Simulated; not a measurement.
# Nudged elastic band run: FH6OPSi

The input (input.yaml):

```yaml
crystal:
  periodic: [false, false, false]
  atoms:
    - { symbol: Si, position_ang: [-0.249983, 0.427185, -0.133799] }
    - { symbol: H, position_ang: [-0.084384, 0.707055, 1.317553] }
    - { symbol: F, position_ang: [1.234045, 0.356182, -0.751532] }
    - { symbol: H, position_ang: [-1.011627, 1.478305, -0.841021] }
    - { symbol: O, position_ang: [-1.068429, -0.974648, -0.393919] }
    - { symbol: H, position_ang: [-0.757817, -1.748442, 0.092308] }
    - { symbol: P, position_ang: [1.795624, -2.856848, 1.376508] }
    - { symbol: H, position_ang: [0.740328, -3.502826, 0.669654] }
    - { symbol: H, position_ang: [2.038398, -1.912056, 0.344467] }
    - { symbol: H, position_ang: [0.917443, -1.991407, 2.08888] }
basis:
  gaussian: { orbitals: "6-31G*" }
hamiltonian:
  xc: pbe0
  dispersion: d4
neb:
  order_check: false
  images: 7
  f_tol: 0.05
  max_iterations: 60
  spring: { min: 2.0, max: 10.0 }
  final_atoms:
    - { symbol: Si, position_ang: [0.27877822, -0.405957, -0.43031653] }
    - { symbol: H, position_ang: [-0.0800992, -0.0383878, 2.99065652] }
    - { symbol: F, position_ang: [1.07123735, 0.23595921, -1.67740141] }
    - { symbol: H, position_ang: [-0.15855876, 0.67960737, 0.47380151] }
    - { symbol: O, position_ang: [-1.11666107, -1.11891158, -0.94164515] }
    - { symbol: H, position_ang: [-1.03151735, -1.92095082, -1.47094511] }
    - { symbol: P, position_ang: [1.75895933, -1.77215053, 0.57274497] }
    - { symbol: H, position_ang: [0.76983953, -2.53554803, 1.25284896] }
    - { symbol: H, position_ang: [1.85078539, -2.67393262, -0.5259752] }
    - { symbol: H, position_ang: [0.21083457, -0.46722819, 3.52533044] }
  initial_path:
    images:
      - { positions_ang: [[-0.249983, 0.427185, -0.133799], [-0.084384, 0.707055, 1.317553], [1.234045, 0.356182, -0.751532], [-1.011627, 1.478305, -0.841021], [-1.068429, -0.974648, -0.393919], [-0.757817, -1.748442, 0.092308], [1.795624, -2.856848, 1.376508], [0.740328, -3.502826, 0.669654], [2.038398, -1.912056, 0.344467], [0.917443, -1.991407, 2.08888]] }
      - { positions_ang: [[-0.19150796, 0.31878603, -0.10071808], [-0.06825434, 0.52900588, 1.44029482], [1.29658537, 0.27177355, -0.6956137], [-0.93941838, 1.40194375, -0.75326086], [-0.99705716, -1.07870481, -0.43581632], [-0.87616893, -1.77721823, 0.12177806], [1.67414269, -2.62996456, 1.22854596], [0.68862636, -3.41021522, 0.6684823], [2.14974575, -1.95216201, 0.25724972], [0.81690459, -1.69074438, 2.0381571]] }
      - { positions_ang: [[-0.13303292, 0.21038705, -0.06763716], [-0.05212468, 0.35095676, 1.56303664], [1.35912575, 0.18736509, -0.6396954], [-0.86720977, 1.3255825, -0.66550072], [-0.92568531, -1.18276162, -0.47771365], [-0.99452085, -1.80599446, 0.15124813], [1.55266139, -2.40308112, 1.08058391], [0.63692472, -3.31760444, 0.6673106], [2.26109349, -1.99226801, 0.17003245], [0.71636619, -1.39008175, 1.9874342]] }
      - { positions_ang: [[-0.07455788, 0.10198808, -0.03455624], [-0.03599502, 0.17290763, 1.68577846], [1.42166612, 0.10295664, -0.5837771], [-0.79500115, 1.24922125, -0.57774058], [-0.85431347, -1.28681843, -0.51961097], [-1.11287278, -1.83477069, 0.18071819], [1.43118008, -2.17619768, 0.93262187], [0.58522308, -3.22499366, 0.6661389], [2.37244124, -2.03237402, 0.08281517], [0.61582778, -1.08941913, 1.93671131]] }
      - { positions_ang: [[-0.01608283, -0.00641089, -0.00147532], [-0.01986537, -0.00514149, 1.80852028], [1.4842065, 0.01854819, -0.5278588], [-0.72279254, 1.17285999, -0.48998044], [-0.78294163, -1.39087524, -0.56150829], [-1.2312247, -1.86354692, 0.21018826], [1.30969877, -1.94931424, 0.78465982], [0.53352143, -3.13238288, 0.6649672], [2.48378898, -2.07248003, -0.00440211], [0.51528938, -0.7887565, 1.88598841]] }
      - { positions_ang: [[0.05763243, -0.10629742, -0.10868562], [-0.03492383, -0.01345307, 2.10405434], [1.38096421, 0.07290094, -0.81524446], [-0.58173409, 1.04954684, -0.24903496], [-0.86637149, -1.32288432, -0.65654251], [-1.18129786, -1.8778979, -0.21009508], [1.42201391, -1.90502331, 0.73168111], [0.59260096, -2.98317416, 0.81193764], [2.32553808, -2.22284317, -0.13479538], [0.43917568, -0.70837442, 2.29582392]] }
      - { positions_ang: [[0.13134769, -0.20618395, -0.21589592], [-0.04998228, -0.02176465, 2.3995884], [1.27772192, 0.1272537, -1.10263011], [-0.44067565, 0.92623368, -0.00808947], [-0.94980135, -1.25489341, -0.75157672], [-1.13137103, -1.89224887, -0.63037842], [1.53432905, -1.86073238, 0.67870239], [0.65168048, -2.83396545, 0.95890808], [2.16728718, -2.37320632, -0.26518865], [0.36306197, -0.62799235, 2.70565942]] }
      - { positions_ang: [[0.20506296, -0.30607047, -0.32310622], [-0.06504074, -0.03007622, 2.69512246], [1.17447963, 0.18160645, -1.39001576], [-0.29961721, 0.80292052, 0.23285602], [-1.03323121, -1.1869025, -0.84661094], [-1.08144419, -1.90659985, -1.05066177], [1.64664419, -1.81644145, 0.62572368], [0.71076001, -2.68475674, 1.10587852], [2.00903628, -2.52356947, -0.39558193], [0.28694827, -0.54761027, 3.11549493]] }
      - { positions_ang: [[0.27877822, -0.405957, -0.43031653], [-0.0800992, -0.0383878, 2.99065652], [1.07123735, 0.23595921, -1.67740141], [-0.15855876, 0.67960737, 0.47380151], [-1.11666107, -1.11891158, -0.94164515], [-1.03151735, -1.92095082, -1.47094511], [1.75895933, -1.77215053, 0.57274497], [0.76983953, -2.53554803, 1.25284896], [1.85078539, -2.67393262, -0.5259752], [0.21083457, -0.46722819, 3.52533044]] }
```

Launched with:

```bash
$ dft run input.yaml --threads 1 --pin off --max-ram 2048MiB --backend cpu --events-out ev --progress --plain --runs-dir out
```

Output, in part (warnings, iteration lines, the closing report on the highest movable image, with atoms numbered from 0):

```
NEB end point (image 0): max|allowed force component| = 1.894e-2 eV/Å (the criterion of neb.relax_end_points is 1.000e-2)
NEB end point (image 8): max|allowed force component| = 2.289e-2 eV/Å (the criterion of neb.relax_end_points is 1.000e-2)
NEB iter   1: max|band force component| = 4.474e1 eV/Å  barrier→ = 7.5973 eV  barrier← = 7.5942 eV  Δτ_max = 0.2000 Å  (228 SCF iters)
NEB iter   2: max|band force component| = 3.566e0 eV/Å  barrier→ = 3.8492 eV  barrier← = 3.8460 eV  Δτ_max = 0.2000 Å  (209 SCF iters)
NEB iter   3: max|band force component| = 2.278e0 eV/Å  barrier→ = 3.2236 eV  barrier← = 3.2204 eV  Δτ_max = 0.2000 Å  (193 SCF iters)
NEB iter   4: max|band force component| = 1.313e0 eV/Å  barrier→ = 2.8858 eV  barrier← = 2.8826 eV  Δτ_max = 0.1943 Å  (193 SCF iters)
NEB iter   5: max|band force component| = 1.049e0 eV/Å  barrier→ = 2.8077 eV  barrier← = 2.8045 eV  Δτ_max = 0.1962 Å  (192 SCF iters)
NEB iter   6: max|band force component| = 3.648e0 eV/Å  barrier→ = 3.5038 eV  barrier← = 3.5006 eV  Δτ_max = 0.0997 Å  (196 SCF iters)
NEB iter   7: max|band force component| = 1.828e0 eV/Å  barrier→ = 2.8652 eV  barrier← = 2.8621 eV  Δτ_max = 0.1646 Å  (196 SCF iters)
NEB iter   8: max|band force component| = 6.842e-1 eV/Å  barrier→ = 2.7173 eV  barrier← = 2.7141 eV  Δτ_max = 0.1498 Å  (192 SCF iters)
NEB iter   9: max|band force component| = 5.843e-1 eV/Å  barrier→ = 2.6841 eV  barrier← = 2.6810 eV  Δτ_max = 0.0931 Å  (195 SCF iters)
NEB iter  10: max|band force component| = 1.449e0 eV/Å  barrier→ = 2.6440 eV  barrier← = 2.6408 eV  CI = image 3  Δτ_max = 0.1361 Å  (190 SCF iters)
NEB iter  11: max|band force component| = 7.434e-1 eV/Å  barrier→ = 2.8739 eV  barrier← = 2.8707 eV  CI = image 3  Δτ_max = 0.2000 Å  (198 SCF iters)
NEB iter  12: max|band force component| = 6.750e-1 eV/Å  barrier→ = 2.8603 eV  barrier← = 2.8571 eV  CI = image 3  Δτ_max = 0.1579 Å  (193 SCF iters)
NEB iter  13: max|band force component| = 4.211e-1 eV/Å  barrier→ = 2.8487 eV  barrier← = 2.8455 eV  CI = image 3  Δτ_max = 0.0575 Å  (198 SCF iters)
NEB iter  14: max|band force component| = 1.971e-1 eV/Å  barrier→ = 2.8429 eV  barrier← = 2.8397 eV  CI = image 3  Δτ_max = 0.0960 Å  (197 SCF iters)
NEB iter  15: max|band force component| = 1.817e-1 eV/Å  barrier→ = 2.8385 eV  barrier← = 2.8354 eV  CI = image 3  Δτ_max = 0.0595 Å  (194 SCF iters)
NEB iter  16: max|band force component| = 1.765e-1 eV/Å  barrier→ = 2.8359 eV  barrier← = 2.8327 eV  CI = image 3  Δτ_max = 0.0567 Å  (195 SCF iters)
NEB iter  17: max|band force component| = 1.207e-1 eV/Å  barrier→ = 2.8342 eV  barrier← = 2.8311 eV  CI = image 3  Δτ_max = 0.0411 Å  (195 SCF iters)
NEB iter  18: max|band force component| = 7.131e-2 eV/Å  barrier→ = 2.8339 eV  barrier← = 2.8307 eV  CI = image 3  Δτ_max = 0.0268 Å  (198 SCF iters)
NEB iter  19: max|band force component| = 9.495e-2 eV/Å  barrier→ = 2.8336 eV  barrier← = 2.8305 eV  CI = image 3  Δτ_max = 0.0117 Å  (192 SCF iters)
NEB iter  20: max|band force component| = 7.034e-2 eV/Å  barrier→ = 2.8334 eV  barrier← = 2.8302 eV  CI = image 3  Δτ_max = 0.0134 Å  (161 SCF iters)
NEB iter  21: max|band force component| = 5.079e-2 eV/Å  barrier→ = 2.8332 eV  barrier← = 2.8300 eV  CI = image 3  Δτ_max = 0.0096 Å  (162 SCF iters)
NEB iter  22: max|band force component| = 3.934e-2 eV/Å  barrier→ = 2.8330 eV  barrier← = 2.8299 eV  CI = image 3  Δτ_max = 0.0000 Å  (333 SCF iters)
Total energy: -22014.47734794 eV, -809.0171205883 hartree
Atom 0 at     0.046634    -0.138959     0.072677 Å, force    -0.009713     0.010938     0.000610 eV/Å
Atom 1 at     0.036101     0.226688     1.740243 Å, force     0.004008    -0.010479    -0.005924 eV/Å
Atom 2 at     1.433945     0.286120    -0.610222 Å, force    -0.007873    -0.007161    -0.002590 eV/Å
Atom 3 at    -0.756544     1.096930    -0.046174 Å, force     0.007338    -0.004122     0.001566 eV/Å
Atom 4 at    -1.016534    -1.221300    -0.542935 Å, force     0.007451     0.000486    -0.000386 eV/Å
Atom 5 at    -0.720284    -2.141784    -0.541451 Å, force     0.002773     0.003587     0.002114 eV/Å
Atom 6 at     1.547783    -2.103347     1.125382 Å, force     0.009517    -0.000663    -0.006323 eV/Å
Atom 7 at     0.518504    -3.085440     1.190014 Å, force    -0.005379    -0.002363    -0.000613 eV/Å
Atom 8 at     1.891406    -2.363648    -0.226561 Å, force    -0.000570     0.001528     0.005465 eV/Å
Atom 9 at     0.572588    -0.572761     1.608126 Å, force    -0.007552     0.008250     0.006080 eV/Å
Dipole moment:    -0.282438    -0.111103     0.041492 e Å
```

The run converged. Neighbouring images differ by up to 1.4 eV, so the band resolves the path poorly. Another band between the same ends (7 images) ends at a top of the same energy, where a vibrational analysis finds 1 clearly imaginary mode. The orbitals stay closed-shell, which can raise the energy where a bond breaks towards radicals; this wasn't checked here.

Final band (atoms are numbered from 1 in the order of the input):

| image | path coordinate (Å) | energy (eV) | Si1–H2 (Å) | P7–H10 (Å) | Si1–P7 (Å) |
| --- | --- | --- | --- | --- | --- |
| 0 | 0.00 | 0.00 | 1.49 | 1.42 | 4.15 |
| 1 | 1.73 | 0.27 | 1.49 | 1.43 | 3.47 |
| 2 | 2.45 | 1.67 | 1.56 | 1.57 | 2.94 |
| 3 | 2.92 | 2.83 | 1.71 | 1.88 | 2.69 |
| 4 | 3.26 | 2.32 | 1.88 | 2.04 | 2.50 |
| 5 | 3.66 | 1.55 | 2.14 | 2.20 | 2.37 |
| 6 | 4.19 | 0.79 | 2.49 | 2.37 | 2.30 |
| 7 | 4.98 | 0.18 | 2.96 | 2.66 | 2.26 |
| 8 | 6.34 | 0.00 | 3.46 | 3.58 | 2.25 |

Run time: 9.8 min on 1 thread of Arm Neoverse V1, on a shared host, peak memory 0.16 GiB.
